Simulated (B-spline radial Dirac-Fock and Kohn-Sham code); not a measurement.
## Ionisation of each subshell: U⁵⁶⁺

System: U⁵⁶⁺ in the configuration [Ar] 3d10 4s2 4p6; nuclear rms radius 5.8571 fm (A = 238).

Input of the calculation (task.json; shells as n, l, electrons):

```json
{"items": [{
  "Z": 92,
  "q": 56,
  "cfg": [[1, 0, 2], [2, 0, 2], [2, 1, 6], [3, 0, 2], [3, 1, 6], [3, 2, 10], [4, 0, 2], [4, 1, 6]],
  "A": 238,
  "rrms": 5.8571,
  "do": ["binding"]
}]}
```

Command: `python xray_run.py task.json out`

These are calculated numbers from a B-spline atomic structure program; the model is ΔSCF Dirac-Fock with Breit, self-energy and vacuum polarisation, finite nucleus, configuration average. Correlation and solid-state effects are left out. Energies are counted from the vacuum level.

All terms are in eV, carry their sign (relaxation lowers the binding energy) and add up to the binding energy; ⟨r⟩ is the mean radius of the orbital in the initial state.

| subshell | −ε (Koopmans) | relaxation | Breit | QED | binding energy | ⟨r⟩ (bohr) |
| --- | --- | --- | --- | --- | --- | --- |
| 1s | 119590.3 | -65.19 | -483.48 | -256.14 | 118785.5 | 0.014 |
| 2s | 25070.2 | -25.33 | -61.34 | -42.47 | 24941.0 | 0.056 |
| 2p1/2 | 24266.3 | -30.63 | -99.48 | -3.33 | 24132.8 | 0.046 |
| 2p3/2 | 20427.8 | -25.13 | -53.73 | -5.54 | 20343.4 | 0.056 |
| 3s | 8623.8 | -5.75 | -13.46 | -10.31 | 8594.3 | 0.145 |
| 3p1/2 | 8268.8 | -6.70 | -21.66 | -1.13 | 8239.3 | 0.136 |
| 3p3/2 | 7343.3 | -5.26 | -11.34 | -1.57 | 7325.1 | 0.153 |
| 3d3/2 | 6795.7 | -7.18 | -9.88 | 0.69 | 6779.3 | 0.132 |
| 3d5/2 | 6607.7 | -6.58 | -6.76 | 0.23 | 6594.6 | 0.137 |
| 4s | 4084.9 | -0.74 | -4.45 | -3.39 | 4076.3 | 0.291 |
| 4p1/2 | 3914.3 | -0.87 | -6.96 | -0.36 | 3906.1 | 0.287 |
| 4p3/2 | 3606.8 | -0.68 | -3.63 | -0.53 | 3601.9 | 0.311 |

For the deepest level, K (1s), the Breit terms make up -0.407 % of the binding energy, QED -0.216 % and orbital relaxation -0.055 %.

Spin-orbit splittings: 2p 3789.5 eV, 3p 914.1 eV, 3d 184.7 eV, 4p 304.2 eV.

Going to the tabulated ground configuration of the next ion removes an electron from N3 (4p3/2), computed at 3601.9 eV. NIST lists 3602 ± 5 eV as the ionisation energy of this species (theoretical), +0.07 eV from the computed value, within the stated uncertainty.
